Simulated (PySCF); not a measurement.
Rigid-rotor lines calculated for a species of formula C3H3BN2 (commonest isotopes; PBE0-D3(BJ)/def2-SVP geometry optimisation, gas phase in PySCF), labelled J(Ka,Kc):

| transition | MHz |
| --- | --- |
| 1(0,1) ← 0(0,0) | 4342.0 |
| 1(1,1) ← 0(0,0) | 6971.1 |
| 2(1,1) ← 1(1,0) | 9525.3 |
| 2(0,2) ← 1(0,1) | 8512.5 |
| 2(1,2) ← 1(1,1) | 7842.9 |

Task: Find the rotational constants.

Result: 1(0,1) ← 0(0,0) is B + C, 2(1,1) ← 1(1,0) is 3B + C and 2(1,2) ← 1(1,1) is B + 3C, so B − C is half the difference of the last two, 841.2 MHz. 1(1,1) ← 0(0,0) is A + C. A = 5220.7, B = 2591.6, C = 1750.4 MHz.

Task: What moments of inertia, asymmetry and inertial defect follow?

Result: I = 505379 MHz·u·Å² over each constant: Ia = 96.80, Ib = 195.00, Ic = 288.72 u·Å²; κ = (2B − A − C)/(A − C) = -0.515 (asymmetric top); Δ = Ic − Ia − Ib = -3.09 u·Å².

Task: Which dipole components do these lines need?

Result: μa and μb (a-type: ΔKa even, ΔKc odd; b-type: both odd). The calculation gives |μa| = 0.15 D, |μb| = 3.58 D, |μc| = 0.03 D.

Task: Predict further lines from these constants: 4(1,3) ← 4(0,4); 4(2,2) ← 3(1,3); 2(2,1) ← 2(1,2); 3(1,3) ← 2(0,2); 3(2,1) ← 2(1,2); 3(3,0) ← 3(2,1); 4(3,2) ← 3(2,1); 3(3,0) ← 2(2,1).

Result: 
```csv
transition,MHz,type,branch
"4(1,3) ← 4(0,4)",8941,b,Q
"2(2,1) ← 2(1,2)",10411,b,Q
"3(1,3) ← 2(0,2)",13626,b,R
"3(3,0) ← 3(2,1)",14554,b,Q
"3(2,1) ← 2(1,2)",24253,b,R
"3(3,0) ← 2(2,1)",28395,b,R
"4(2,2) ← 3(1,3)",31225,b,R
"4(3,2) ← 3(2,1)",32186,b,R
```

Task: Which structure gave them?

Result: `CB(C#N)C#N`. Three constants can't fix a structure by themselves; this is the one that was computed:
```xyz
9
C3H3BN2 angstrom
C     -1.115   -0.461    0.137
B      0.321    0.094   -0.053
C      1.563   -0.816   -0.094
N      2.479   -1.529   -0.121
C      0.565    1.610   -0.197
N      0.719    2.756   -0.302
H     -1.779   -0.066   -0.651
H     -1.177   -1.556    0.167
H     -1.518   -0.049    1.081
```

Not checked by PBE0-D3(BJ)/def2-SVP frequencies. Zero-point vibration and centrifugal distortion are left out. A rigid rotor knows nothing of internal rotation, which can split or shift real lines. Quadrupole hyperfine structure (11B, 14N) is left out.

Time: 21 s of wall time; peak memory 0.40 GiB. Hardware: an Arm Neoverse V1 with one thread, on a shared host. These figures are those of the optimisation.
